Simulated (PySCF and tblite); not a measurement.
Results of a calculation; reference values are marked as such.
C6H11Br, numbered as in [Br:1][CH:2]1[CH2:3][CH2:4][CH2:5][CH2:6][CH2:7]1.

Level: PBE0-D3(BJ)/pcSseg-1 (IEF-PCM, chloroform)//GFN2-xTB, thermal terms from GFN2-xTB, symmetry numbers and mirror pairs counted. Conformers within 3 kcal/mol (GFN2-xTB free energy) were kept, 8 at most. Couplings: B3LYP/6-31G* with pcJ-1 on H (gas phase; spin-dipole term only for pairs with B, N, F, Si or P). Couplings are for ¹H. H–H couplings come out 0.1 to 0.9 Hz lower than with pcJ-1 on all atoms. Of two unlike H on one atom, a is the less shielded (PBE0/pcSseg-1 (IEF-PCM, chloroform)). Programs: PySCF with density fitting and tblite.

The 6-ring runs over atoms 2–3–4–5–6–7.

```json
{"conformer": "1", "shape": "6-ring chair (all substituents equatorial)", "weight %": "58.3"}
{"conformer": "2", "shape": "6-ring chair (Br1 axial)", "weight %": "41.7"}
```

(1) Give the couplings in each conformer and the averages at 298.15 K (pairs that fast motion interchanges averaged).

Spin–orbit effects of the heavy atoms on shieldings are missing.

## Answers

(1) 
```tsv
coupling	pairs	1	2	average (Hz)
³J(H2,H3b)	2	12.0	4.2	8.7
³J(H2,H3a)	2	4.7	3.6	4.3
²J(H3b,H3a)	2	-13.2	-14.7	-13.8
³J(H3b,H4b)	2	13.1	3.8	9.2
³J(H3b,H4a)	2	4.1	4.0	4.1
³J(H3a,H4b)	2	3.7	4.0	3.9
³J(H3a,H4a)	2	4.2	12.6	7.7
²J(H4b,H4a)	2	-13.9	-13.9	-13.9
³J(H4b,H5b)	2	12.6	3.8	9.0
³J(H4b,H5a)	2	3.7	3.6	3.7
³J(H4a,H5b)	2	3.7	3.9	3.8
³J(H4a,H5a)	2	3.4	13.1	7.5
²J(H5b,H5a)	1	-13.7	-13.4	-13.6
```

The calculation behind this (18 atoms in its input) needed 2.2 min on one thread of Intel Xeon 6975P-C. The host was shared, so the time is rough.
